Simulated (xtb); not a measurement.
C$_{3}$H$_{11}$AlO, triplet, at a GFN2-xTB geometry (such geometries of metal compounds can be far from the true shape) (a higher spin typed on purpose: for a closed-shell molecule this is an excited state). Base run: GFN0-xTB run with xtb.

Here is a job for xtb.
```
$ xtb mol.xyz --gfn 0 --uhf 2 --json

# file mol.xyz
16

Al     0.05814872    -0.68859355    -0.14483192
C      1.27096724     0.87804515    -1.06486518
H      2.33077306     0.74748280    -0.89608547
H      0.94765779     1.85868433    -0.73040790
H      1.03254394     0.73804567    -2.11170529
C      1.49979497    -0.21781381     1.47134474
H      1.71703495     0.80833994     1.76291565
H      2.42058536    -0.72152990     1.19138237
H      1.04116652    -0.75212693     2.30360716
C     -1.49003158    -0.30049849    -1.49662563
H     -1.75923201     0.74068993    -1.72039361
H     -2.41121023    -0.80993780    -1.18749397
H     -1.20168616    -0.75521844    -2.44918483
O     -1.19980081     0.40647946     1.19325913
H     -1.97186072     0.75902959     0.74104843
H     -0.98768307     0.92802433     1.97393601
```

The base run was repeated with changes; each row names its change, and settings that it needs were set with it.

```
change        ΔE vs base (mEh)
------------  ----------------
base                     0.000
etemp = 5000           -15.323
acc = 0.0001             0.000
```
